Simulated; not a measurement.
**Nudged elastic band run: HfSi₁₆H₇Cl₄**

The input (input.yaml):

```yaml
crystal:
  lattice:
    - [7.67918, 0.0, 0.0]
    - [3.83959, 6.650365, 0.0]
    - [0.0, 0.0, 19.868765]
  atoms:
    - { symbol: H, position: [0.1666667, 0.1666667, 0.0503303] }
    - { symbol: H, position: [0.6666667, 0.1666667, 0.0503303] }
    - { symbol: H, position: [0.1666667, 0.6666667, 0.0503303] }
    - { symbol: H, position: [0.6666667, 0.6666667, 0.0503303] }
    - { symbol: Si, position: [0.1666667, 0.1666667, 0.1258256] }
    - { symbol: Si, position: [0.6666667, 0.1666667, 0.1258256] }
    - { symbol: Si, position: [0.1666667, 0.6666667, 0.1258256] }
    - { symbol: Si, position: [0.6666667, 0.6666667, 0.1258256] }
    - { symbol: Si, position: [-0.16683515, 0.33368388, 0.16425333] }
    - { symbol: Si, position: [0.33333438, 0.3333374, 0.16441121] }
    - { symbol: Si, position: [-0.16682325, 0.83315654, 0.16430089] }
    - { symbol: Si, position: [0.33367052, 0.83316665, 0.16432132] }
    - { symbol: Si, position: [-0.16728192, 0.33424262, 0.28312485] }
    - { symbol: Si, position: [0.33365003, 0.33319747, 0.28310059] }
    - { symbol: Si, position: [-0.16720577, 0.83310215, 0.28321294] }
    - { symbol: Si, position: [0.33435525, 0.83286732, 0.28323271] }
    - { symbol: Si, position: [7.645e-05, 9.168e-05, 0.31771177], spin: 0.23 }
    - { symbol: Si, position: [0.49979082, 0.0004492, 0.32212676] }
    - { symbol: Si, position: [0.00053473, 0.49971062, 0.32174034] }
    - { symbol: Si, position: [0.49979173, 0.49983091, 0.32210143] }
    - { symbol: H, position: [0.49985458, 0.00037374, 0.39778277] }
    - { symbol: H, position: [0.00026071, 0.49936638, 0.39746688] }
    - { symbol: H, position: [0.50019098, 0.49969257, 0.3977525] }
    - { symbol: Hf, position: [0.01357741, 0.6105479, 0.58391434] }
    - { symbol: Cl, position: [-0.30095013, 0.66225679, 0.55509126] }
    - { symbol: Cl, position: [0.25508753, 0.27989651, 0.56247155] }
    - { symbol: Cl, position: [0.08306339, 0.82438018, 0.52230418] }
    - { symbol: Cl, position: [0.01647846, 0.67689005, 0.69736361] }
magnetization:
  spin_polarized: true
basis:
  ecutwfc: 420.0
kpoints:
  mp_grid: { grid: [2, 2, 1] }
hamiltonian:
  xc: pbe
  pseudopotentials: { kind: paw, paw: { folder: soft_1 } }
scf:
  occupations: { method: gaussian, width: 0.05 }
  lower_state_search: "off"
neb:
  images: 5
  f_tol: 0.03
  initial_path: idpp
  max_iterations: 35
  optimiser: fire
  constraints: [{ sites: [0, 1, 2, 3, 4, 5, 6, 7] }]
  final_atoms:
    - { symbol: H, position: [0.16666666, 0.16666666, 0.05033025] }
    - { symbol: H, position: [0.66666664, 0.16666666, 0.05033025] }
    - { symbol: H, position: [0.16666666, 0.66666663, 0.05033025] }
    - { symbol: H, position: [0.66666664, 0.66666663, 0.05033025] }
    - { symbol: Si, position: [0.16666666, 0.16666666, 0.12582564] }
    - { symbol: Si, position: [0.66666664, 0.16666666, 0.12582564] }
    - { symbol: Si, position: [0.16666666, 0.66666663, 0.12582564] }
    - { symbol: Si, position: [0.66666664, 0.66666663, 0.12582564] }
    - { symbol: Si, position: [-0.16685148, 0.33367791, 0.16424834] }
    - { symbol: Si, position: [0.33331761, 0.33334003, 0.16445932] }
    - { symbol: Si, position: [-0.16682778, 0.83316449, 0.16427047] }
    - { symbol: Si, position: [0.33366155, 0.83315527, 0.16427805] }
    - { symbol: Si, position: [-0.16744465, 0.33403569, 0.28312247] }
    - { symbol: Si, position: [0.33347208, 0.33313742, 0.28321294] }
    - { symbol: Si, position: [-0.16736946, 0.83316813, 0.28316964] }
    - { symbol: Si, position: [0.334159, 0.83286347, 0.28315947] }
    - { symbol: Si, position: [1.106e-05, -6.15e-05, 0.31779148] }
    - { symbol: Si, position: [0.49969565, 0.00025294, 0.32214903] }
    - { symbol: Si, position: [0.00012303, 0.49978363, 0.32168131] }
    - { symbol: Si, position: [0.49961134, 0.49989536, 0.32211116] }
    - { symbol: H, position: [0.49996945, -0.00043288, 0.39781234] }
    - { symbol: H, position: [-0.00064668, 0.49966683, 0.39739804] }
    - { symbol: H, position: [0.50011119, 0.50026208, 0.39776892] }
    - { symbol: Hf, position: [-0.021644, 0.59265277, 0.58169278] }
    - { symbol: Cl, position: [-0.33272597, 0.64310589, 0.54877949] }
    - { symbol: Cl, position: [0.22511606, 0.26659462, 0.55675584] }
    - { symbol: Cl, position: [0.04593277, 0.81733154, 0.52612317] }
    - { symbol: Cl, position: [-0.02592666, 0.64366056, 0.69657618] }
  order_check: true
```

Launched with:

```bash
$ dft run input.yaml --threads 4 --pin off --max-ram 10240MiB --backend cpu --events-out ev --progress --plain --runs-dir out
```

Output, in part (warnings, iteration lines):

```
NEB end point (image 0): max|allowed force component| = 8.316e-3 eV/Å (the criterion of neb.relax_end_points is 1.000e-2)
NEB end point (image 6): max|allowed force component| = 2.234e-2 eV/Å (the criterion of neb.relax_end_points is 1.000e-2)
NEB iter   1: max|band force component| = 2.742e-1 eV/Å  barrier→ = 0.0140 eV  barrier← = 0.0148 eV  CI = image 3  Δτ_max = 0.0047 Å  (91 SCF iters)
NEB iter   2: max|band force component| = 1.584e-1 eV/Å  barrier→ = 0.0117 eV  barrier← = 0.0125 eV  CI = image 3  Δτ_max = 0.0071 Å  (28 SCF iters)
NEB iter   3: max|band force component| = 1.101e-1 eV/Å  barrier→ = 0.0101 eV  barrier← = 0.0109 eV  CI = image 3  Δτ_max = 0.0072 Å  (30 SCF iters)
NEB iter   4: max|band force component| = 2.020e-1 eV/Å  barrier→ = 0.0096 eV  barrier← = 0.0104 eV  CI = image 3  Δτ_max = 0.0007 Å  (29 SCF iters)
NEB iter   5: max|band force component| = 1.750e-1 eV/Å  barrier→ = 0.0092 eV  barrier← = 0.0100 eV  CI = image 3  Δτ_max = 0.0014 Å  (20 SCF iters)
NEB iter   6: max|band force component| = 1.244e-1 eV/Å  barrier→ = 0.0086 eV  barrier← = 0.0094 eV  CI = image 3  Δτ_max = 0.0018 Å  (24 SCF iters)
NEB iter   7: max|band force component| = 1.000e-1 eV/Å  barrier→ = 0.0079 eV  barrier← = 0.0088 eV  CI = image 3  Δτ_max = 0.0021 Å  (25 SCF iters)
NEB iter   8: max|band force component| = 8.750e-2 eV/Å  barrier→ = 0.0074 eV  barrier← = 0.0083 eV  CI = image 3  Δτ_max = 0.0024 Å  (25 SCF iters)
[... lines left out ...]
NEB iter  18: max|band force component| = 8.426e-2 eV/Å  barrier→ = 0.0002 eV  barrier← = 0.0010 eV  CI = image 2  Δτ_max = 0.0004 Å  (26 SCF iters)
NEB iter  19: max|band force component| = 7.137e-2 eV/Å  barrier→ = 0.0001 eV  barrier← = 0.0009 eV  CI = image 2  Δτ_max = 0.0007 Å  (15 SCF iters)
NEB iter  20: max|band force component| = 4.701e-2 eV/Å  barrier→ = 0.0001 eV  barrier← = 0.0009 eV  CI = image 2  Δτ_max = 0.0009 Å  (20 SCF iters)
```

The run converged. The top lies less than 8 meV above the higher end, about what the thresholds resolve: the motion is nearly free. By the program's own check the climbing image is of a kind that is not told: the force calls were inconclusive, a negative curvature could not be distinguished from the path's own, the only one lies far off the path, or fixed occupations may fill a level only in part (lowest curvatures found: 0.00 and 0.03 eV/Å²). Limits of this set-up: slab without dipole correction, no dispersion correction for a molecule that may bind weakly.

Final band:

| image | path coordinate (Å) | energy (eV) |
| --- | --- | --- |
| 0 | 0.00 | 0.000 |
| 1 | 0.15 | 0.000 |
| 2 | 0.30 | 0.000 |
| 3 | 0.46 | 0.000 |
| 4 | 0.61 | 0.000 |
| 5 | 0.76 | -0.001 |
| 6 | 0.91 | -0.001 |

Run time: 36 min on 4 threads of Arm Neoverse V1, with other jobs on the host, peak memory 7.1 GiB.
